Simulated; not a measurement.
Isolated molecules relaxed with PBE0-D4/def2-TZVP; ΔE leaves out vibrations. CCSD(T)/CBS is the MP2 limit (def2-TZVPP, def2-QZVPP) plus CCSD(T) − MP2 in def2-TZVPP, frozen cores. This one scheme is used for every species. Functionals use def2-TZVPP. Each species was taken in one conformer, which may not be the lowest.

`O[SiH2]C[SiH](O)F` + `S[SiH2]Cl` → `O[SiH](F)S[SiH2]Cl` + `C[SiH2]O`  (ligand exchange at the Si–C bond)

```csv
level,ΔE (kJ/mol)
ωB97X-V,-40.0
PBE0,-41.7
HF/def2-TZVPP,-44.2
CCSD/CBS(def2),-40.6
```

Task: What does CCSD(T)/CBS give? (Best estimate.)

Result: the program gave: -41.0 kJ/mol. The listed levels differ from it by 1.0, -0.7, -3.2, 0.4 kJ/mol.

Largest T1 diagnostic among the species: 0.011.

CCSD(T)/CBS has its own doubt, a few kJ/mol and more with outer-core shells, so smaller differences from it don't rank the levels.

Wall-clock times of runs on species here: PBE0-D4/def2-TZVP vibrational analysis (2 runs), 44 s to 2.1 min each. They ran on 2 threads (processor not recorded). Development build of the program.
